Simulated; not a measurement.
Reactions of Ge2H8Si (`[GeH3][SiH2][GeH3]`).

Isolated molecules relaxed with PBE0-D4/def2-TZVP; ΔE leaves out vibrations. CCSD(T)/CBS adds triple-zeta CCSD(T) − MP2 to the extrapolated MP2 energy (def2 sets, frozen cores). This one scheme is used for every species. Functionals use def2-TZVPP. B3LYP here is the variant with VWN-RPA as its local correlation; programs differ in this. For Ge outer-core shells are correlated without core-valence functions, which leaves a few kJ/mol of doubt a bond. Scalar relativity is left out up to krypton. Each species was taken in one conformer, which may not be the lowest.

```json
{"reaction": "`[GeH3][SiH2][GeH3]` + `FC(S)S` → `S[CH](S)[GeH3]` + `F[SiH2][GeH3]`", "r2SCAN-D4 (kJ/mol)": "-150", "B3LYP-D4 (kJ/mol)": "-156", "B2PLYP (kJ/mol)": "-164", "PBE-D4 (kJ/mol)": "-136", "CCSD(T)/CBS(def2) (kJ/mol)": "-171"}
{"reaction": "`[GeH3][SiH2][GeH3]` + `FCC(F)Cl` → `FC[CH](Cl)[GeH3]` + `F[SiH2][GeH3]`", "r2SCAN-D4 (kJ/mol)": "-136", "B3LYP-D4 (kJ/mol)": "-143", "B2PLYP (kJ/mol)": "-150", "PBE-D4 (kJ/mol)": "-124", "CCSD(T)/CBS(def2) (kJ/mol)": "-156"}
{"reaction": "`[GeH3][SiH2][GeH3]` + `NB(O)F` → `OB(F)[NH][GeH3]` + `[SiH3][GeH3]`", "r2SCAN-D4 (kJ/mol)": "16", "B3LYP-D4 (kJ/mol)": "11", "B2PLYP (kJ/mol)": "6", "PBE-D4 (kJ/mol)": "24", "CCSD(T)/CBS(def2) (kJ/mol)": "9"}
{"reaction": "`[GeH3][SiH2][GeH3]` + `N=C1CC1Cl` → `N=C1C[CH]1[GeH3]` + `Cl[SiH2][GeH3]`", "r2SCAN-D4 (kJ/mol)": "-124", "B3LYP-D4 (kJ/mol)": "-124", "B2PLYP (kJ/mol)": "-130", "PBE-D4 (kJ/mol)": "-112", "CCSD(T)/CBS(def2) (kJ/mol)": "-133"}
{"reaction": "`[GeH3][SiH2][GeH3]` + `CO[SiH2]S` → `S[SiH2][SiH2][GeH3]` + `C[O][GeH3]`", "r2SCAN-D4 (kJ/mol)": "88", "B3LYP-D4 (kJ/mol)": "87", "B2PLYP (kJ/mol)": "90", "PBE-D4 (kJ/mol)": "79", "CCSD(T)/CBS(def2) (kJ/mol)": "89"}
{"reaction": "`[GeH3][SiH2][GeH3]` + `SS` → `S[S][GeH3]` + `[SiH3][GeH3]`", "r2SCAN-D4 (kJ/mol)": "-22", "B3LYP-D4 (kJ/mol)": "-25", "B2PLYP (kJ/mol)": "-26", "PBE-D4 (kJ/mol)": "-18", "CCSD(T)/CBS(def2) (kJ/mol)": "-22"}
{"reaction": "`[GeH3][SiH2][GeH3]` + `NC(=O)S` → `O=C(S)[NH][GeH3]` + `[SiH3][GeH3]`", "r2SCAN-D4 (kJ/mol)": "4", "B3LYP-D4 (kJ/mol)": "-1", "B2PLYP (kJ/mol)": "-6", "PBE-D4 (kJ/mol)": "12", "CCSD(T)/CBS(def2) (kJ/mol)": "-3"}
{"reaction": "`[GeH3][SiH2][GeH3]` + `[SiH3][SiH2][SiH2][GeH3]` → `[GeH3][SiH2][GeH2][SiH2][GeH3]` + disilane", "r2SCAN-D4 (kJ/mol)": "-14", "B3LYP-D4 (kJ/mol)": "-18", "B2PLYP (kJ/mol)": "-16", "PBE-D4 (kJ/mol)": "-13", "CCSD(T)/CBS(def2) (kJ/mol)": "-19"}
{"reaction": "`[GeH3][SiH2][GeH3]` + CH₃NH₂ → `NC[SiH2][GeH3]` + GeH₄", "r2SCAN-D4 (kJ/mol)": "39", "B3LYP-D4 (kJ/mol)": "36", "B2PLYP (kJ/mol)": "37", "PBE-D4 (kJ/mol)": "42", "CCSD(T)/CBS(def2) (kJ/mol)": "37"}
{"reaction": "`[GeH3][SiH2][GeH3]` + `CC#CS` → `CC#C[S][GeH3]` + `[SiH3][GeH3]`", "r2SCAN-D4 (kJ/mol)": "-26", "B3LYP-D4 (kJ/mol)": "-29", "B2PLYP (kJ/mol)": "-30", "PBE-D4 (kJ/mol)": "-21", "CCSD(T)/CBS(def2) (kJ/mol)": "-26"}
```

Largest T1 diagnostic: 0.015, for `NC(=O)S`.

Wall-clock times of runs on species here (4 to 17 atoms): PBE-D4/def2-TZVPP single point (27 runs), 0.65 to 10 s each on 2 to 8 threads, plus one NVIDIA H100 GPU for one of the runs; r2SCAN-D4/def2-TZVPP single point (27 runs), 1.4 to 14 s each on 2 to 8 threads, plus one NVIDIA H100 GPU for one of the runs; PBE0-D4/def2-TZVP relaxation (27 runs), 2.5 s to 2.2 min each on 2 to 8 threads, plus one NVIDIA H100 GPU for 3 of the runs; PBE0-D4/def2-TZVP vibrational analysis (20 runs), 11 s to 3.6 min each on 2 to 8 threads, plus one NVIDIA H100 GPU for one of the runs. They ran on various AMD EPYC, Arm Neoverse and Intel Xeon processors (where recorded). Some hosts and some GPUs were shared, so the times are rough. The program was a development build.
